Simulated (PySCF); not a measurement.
## Po(71+): ionisation energy

Po(71+) [Ne] 3s2 3p1 (2P) → Po(72+) [Ne] 3s2 (1S), as a difference of total energies. Calculation: PySCF 2.14, in an uncontracted even-tempered set (17 s from 22 bohr⁻², ratio 2.5; 12 p from 29 bohr⁻², ratio 2.5; 4 d from 110 bohr⁻², ratio 2.7; 4 f from 160 bohr⁻², ratio 2.7); the spin-free X2C one-electron Hamiltonian (Gaussian nucleus). Correlated levels: outer shells: 1s2 frozen; virtual orbitals above 40 to 60 times the deepest correlated orbital energy dropped. The calculations carry no spin-orbit coupling.

```tsv
method	ionisation energy (eV)
UHF	8753.5
MP2 (outer shells)	8754.3
SCS-MP2 (outer shells)	8754.2
CCSD (outer shells)	8754.3
CCSD(T) (outer shells)	8754.3
```

A first-order spin-orbit estimate (lowest level to lowest level, LS coupling) adds 404.2 eV.

Breit and QED terms and the two-electron picture change are absent.

First order in ζ underestimates the shift of j = l − 1/2 levels at high Z.

For comparison: 9220 ± 60 eV (theoretical estimate listed by NIST; NIST Atomic Spectra Database, ionization energies).
